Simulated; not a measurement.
Isoelectronic series with 9 electrons, each ion in its NIST ground configuration. Method: scalar-relativistic Kohn-Sham, PBE, spin-polarised, spherical densities, point nucleus; open shells are filled with parallel spins first (spin-orbit coupling, left out, can overturn this in heavy ions); computed with a radial shooting solver on a logarithmic mesh with Libxc functionals. Total energies (hartree) and orbital eigenvalues (eV):

ion,configuration,E (hartree),2p down,2p up,2s down
F,[He] 2s2 2p5,-99.75933,-10.2253,-11.8538,-28.9662
Si5+,[He] 2s2 2p5,-279.91467,-186.1331,-189.7339,-228.8391
K10+,[He] 2s2 2p5,-555.11947,-535.2654,-540.8198,-603.7433
Cr15+,[He] 2s2 2p5,-926.31301,-1056.529,-1064.037,-1153.777
Cu20+,[He] 2s2 2p5,-1394.90001,-1750.873,-1760.340,-1881.894
Se25+,[He] 2s2 2p5,-1962.70235,-2619.868,-2631.304,-2792.340
Ru35+,[He] 2s2 2p5,-3405.49372,-4890.386,-4905.802,-5183.400
In40+,[He] 2s2 2p5,-4286.52690,-6297.271,-6314.701,-6679.076
Xe45+,[He] 2s2 2p5,-5279.00134,-7889.530,-7908.996,-8387.618
Pr50+,[He] 2s2 2p5,-6387.5599,-9670.933,-9692.458,-10321.08
Gd55+,[He] 2s2 2p5,-7617.7029,-11645.71,-11669.32,-12493.98
Tm60+,[He] 2s2 2p5,-8975.9636,-13818.57,-13844.30,-14923.85
W65+,[He] 2s2 2p5,-10470.1431,-16194.73,-16222.60,-17631.97
Au70+,[He] 2s2 2p5,-12109.6306,-18779.91,-18809.96,-20644.43
Po75+,[He] 2s2 2p5,-13905.8499,-21580.43,-21612.70,-23993.51
Ac80+,[He] 2s2 2p5,-15872.8993,-24603.15,-24637.69,-27719.80
Pu85+,[He] 2s2 2p5,-18028.4958,-27855.59,-27892.45,-31875.24

Time and hardware: 17 timed runs behind this needed 0.11 to 5.5 s of wall time each (median 0.12 s), on one thread of Intel Xeon Platinum 8259CL. The hosts were shared with other jobs, which can slow a run.
